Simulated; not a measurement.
Species: F III. Configuration: 1s1 2s2 2p4 (not the ground configuration).

Calculated with a radial shooting solver on a logarithmic mesh with Libxc functionals: non-relativistic Kohn-Sham, AM05, spin-polarised, spherical densities, point nucleus; open shells are filled with parallel spins first.

Energy parts (hartree):
part                      energy
total                  -72.25017
kinetic                 71.98430
electron-nucleus      -168.68160
Hartree                 31.90204
exchange-correlation    -7.45490

Orbitals (lengths in bohr, moments of r in powers of bohr):
orbital,occ.,eigenvalue (hartree),<r>
1s up,1,-29.07584,0.1704
1s down,0,-27.32203,0.1740
2s up,1,-2.77520,0.8591
2s down,1,-2.53762,0.8943
2p up,3,-2.12853,0.7956
2p down,1,-1.88062,0.8474

The highest occupied level is 2p down at -51.174 eV. The configuration is held as typed, so some empty levels lie below it. Summed over all electrons, <r^2> = 5.173 bohr^2, which gives a Langevin (diamagnetic) susceptibility term of -4.1 x 10^-6 cm^3/mol.

The run behind this took 0.12 s of wall time on one thread (processor not recorded).
